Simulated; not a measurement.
NO2, doublet, geometry from GFN2-xTB.

The program was given this input:
Input:
```yaml
crystal:
  periodic: [false, false, false]
  atoms:
    - {symbol: O, position_ang: [1.09987865, -0.14484153, 0.00060239]}
    - {symbol: N, position_ang: [0.00419222, 0.29484101, 0.01046273]}
    - {symbol: O, position_ang: [-1.10354684, -0.11314435, -0.00975728]}
basis:
  gaussian:
    orbitals: 6-31G*
hamiltonian:
  xc: pbe
magnetization: {spin_polarized: true, initial_magnetization: 1}
```

### Question
What does this run give for the <S^2>, total energy, number of basis functions?

### Answer

```
Quantity                          Value
-------------------------  ------------
<S^2>                             0.751
total energy               -204.8853 Eh
number of basis functions            45
```
